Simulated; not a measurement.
## Nudged elastic band run: ClH₃Sn

The input (input.yaml):

```yaml
crystal:
  periodic: [false, false, false]
  atoms:
    - { symbol: Sn, position_ang: [0.325369, 0.0, 0.070978] }
    - { symbol: Cl, position_ang: [0.727474, 0.0, 2.396245] }
    - { symbol: H, position_ang: [1.8602, 0.0, -0.667722] }
    - { symbol: H, position_ang: [-0.560221, 1.416526, -0.26555] }
    - { symbol: H, position_ang: [-0.560221, -1.416526, -0.26555] }
basis:
  gaussian: { orbitals: def2-SVP }
hamiltonian:
  xc: r2scanh
neb:
  order_check: false
  images: 7
  f_tol: 0.03
  max_iterations: 60
  final_atoms:
    - { symbol: Sn, position_ang: [-0.18693984, 0.0, -0.9211878] }
    - { symbol: Cl, position_ang: [1.51292815, 0.0, 1.45584223] }
    - { symbol: H, position_ang: [2.65280826, 0.0, 0.85645534] }
    - { symbol: H, position_ang: [-1.09309779, 1.260383, -0.06135439] }
    - { symbol: H, position_ang: [-1.09309779, -1.260383, -0.06135439] }
  initial_path:
    images:
      - { positions_ang: [[0.325369, 0.0, 0.070978], [0.727474, 0.0, 2.396245], [1.8602, 0.0, -0.667722], [-0.560221, 1.416526, -0.26555], [-0.560221, -1.416526, -0.26555]] }
      - { positions_ang: [[0.24421643, 0.0, 0.05296639], [0.92300826, 0.0, 2.32931955], [1.8742122, 0.0, -0.42410439], [-0.62441795, 1.4173445, -0.34489027], [-0.62441795, -1.4173445, -0.34489027]] }
      - { positions_ang: [[0.16306387, 0.0, 0.03495478], [1.11854253, 0.0, 2.2623941], [1.88822439, 0.0, -0.18048679], [-0.6886149, 1.418163, -0.42423055], [-0.6886149, -1.418163, -0.42423055]] }
      - { positions_ang: [[0.0819113, 0.0, 0.01694318], [1.31407679, 0.0, 2.19546865], [1.90223659, 0.0, 0.06313082], [-0.75281184, 1.4189815, -0.50357082], [-0.75281184, -1.4189815, -0.50357082]] }
      - { positions_ang: [[0.00075873, 0.0, -0.00106843], [1.50961106, 0.0, 2.1285432], [1.91624879, 0.0, 0.30674843], [-0.81700879, 1.4198, -0.5829111], [-0.81700879, -1.4198, -0.5829111]] }
      - { positions_ang: [[-0.04616591, 0.0, -0.23109827], [1.51044033, 0.0, 1.96036796], [2.10038866, 0.0, 0.44417516], [-0.88603104, 1.37994575, -0.45252192], [-0.88603104, -1.37994575, -0.45252192]] }
      - { positions_ang: [[-0.09309055, 0.0, -0.46112811], [1.5112696, 0.0, 1.79219272], [2.28452852, 0.0, 0.58160189], [-0.95505329, 1.3400915, -0.32213274], [-0.95505329, -1.3400915, -0.32213274]] }
      - { positions_ang: [[-0.14001519, 0.0, -0.69115795], [1.51209888, 0.0, 1.62401748], [2.46866839, 0.0, 0.71902861], [-1.02407554, 1.30023725, -0.19174357], [-1.02407554, -1.30023725, -0.19174357]] }
      - { positions_ang: [[-0.18693984, 0.0, -0.9211878], [1.51292815, 0.0, 1.45584223], [2.65280826, 0.0, 0.85645534], [-1.09309779, 1.260383, -0.06135439], [-1.09309779, -1.260383, -0.06135439]] }
```

Command:

```bash
$ dft run input.yaml --threads 1 --pin off --max-ram 2048MiB --backend cpu --events-out ev --progress --plain --runs-dir out
```

Output, in part (warnings, iteration lines, the closing report on the highest movable image, with atoms numbered from 0):

```
NEB end point (image 0): max|allowed force component| = 1.341e-2 eV/Å (the criterion of neb.relax_end_points is 1.000e-2)
NEB end point (image 8): max|allowed force component| = 5.775e-3 eV/Å (the criterion of neb.relax_end_points is 1.000e-2)
NEB iter   1: max|band force component| = 4.026e0 eV/Å  barrier→ = 3.0492 eV  barrier← = 1.6182 eV  Δτ_max = 0.1925 Å  (222 SCF iters)
NEB iter   2: max|band force component| = 1.880e0 eV/Å  barrier→ = 2.3564 eV  barrier← = 0.9254 eV  Δτ_max = 0.2000 Å  (191 SCF iters)
NEB iter   3: max|band force component| = 7.013e-1 eV/Å  barrier→ = 1.9765 eV  barrier← = 0.5455 eV  Δτ_max = 0.2000 Å  (192 SCF iters)
NEB iter   4: max|band force component| = 1.530e0 eV/Å  barrier→ = 1.9882 eV  barrier← = 0.5572 eV  Δτ_max = 0.1012 Å  (188 SCF iters)
NEB iter   5: max|band force component| = 5.500e-1 eV/Å  barrier→ = 1.9576 eV  barrier← = 0.5266 eV  Δτ_max = 0.1066 Å  (185 SCF iters)
NEB iter   6: max|band force component| = 4.457e-1 eV/Å  barrier→ = 1.9780 eV  barrier← = 0.5469 eV  CI = image 4  Δτ_max = 0.0639 Å  (183 SCF iters)
NEB iter   7: max|band force component| = 8.221e-2 eV/Å  barrier→ = 1.9639 eV  barrier← = 0.5329 eV  CI = image 4  Δτ_max = 0.0056 Å  (176 SCF iters)
NEB iter   8: max|band force component| = 3.404e-2 eV/Å  barrier→ = 1.9637 eV  barrier← = 0.5327 eV  CI = image 4  Δτ_max = 0.0019 Å  (149 SCF iters)
NEB iter   9: max|band force component| = 4.240e-3 eV/Å  barrier→ = 1.9637 eV  barrier← = 0.5327 eV  CI = image 4  Δτ_max = 0.0000 Å  (308 SCF iters)
Total energy: -18398.43488873 eV, -676.1300112537 hartree
Atom 0 at     0.251764     0.000000    -0.455850 Å, force    -0.003113    -0.000000    -0.001489 eV/Å
Atom 1 at     1.307498    -0.000000     2.007093 Å, force     0.000547    -0.000000     0.000876 eV/Å
Atom 2 at     1.843853    -0.000000     0.401630 Å, force     0.000388     0.000000     0.000623 eV/Å
Atom 3 at    -0.805256     1.361019    -0.342236 Å, force     0.001089    -0.000594    -0.000005 eV/Å
Atom 4 at    -0.805256    -1.361019    -0.342236 Å, force     0.001089     0.000594    -0.000005 eV/Å
Dipole moment:    -0.100452     0.000000    -0.499184 e Å
```

The forces met the threshold. A vibrational analysis at the climbing image gives one clearly imaginary mode, 915i cm⁻¹: a first-order saddle point. The orbitals stay closed-shell, which can raise the energy where a bond breaks towards radicals; this wasn't checked here.

Final band (atoms are numbered from 1 in the order of the input):

| image | path coordinate (Å) | energy (kcal/mol) | Sn1–H3 (Å) | Cl2–H3 (Å) |
| --- | --- | --- | --- | --- |
| 0 | 0.00 | 0.0 | 1.70 | 3.27 |
| 1 | 0.37 | 3.5 | 1.69 | 2.91 |
| 2 | 0.74 | 15.6 | 1.68 | 2.49 |
| 3 | 1.11 | 35.1 | 1.69 | 2.09 |
| 4 | 1.49 | 45.3 | 1.81 | 1.69 |
| 5 | 1.84 | 39.2 | 2.10 | 1.38 |
| 6 | 2.19 | 36.0 | 2.53 | 1.30 |
| 7 | 2.55 | 34.0 | 2.94 | 1.29 |
| 8 | 2.90 | 33.0 | 3.35 | 1.29 |

Time of the run: 100 s on 1 thread of Intel(R) Xeon(R) 6975P-C (Granite Rapids) (shared host), peak memory 0.15 GiB.
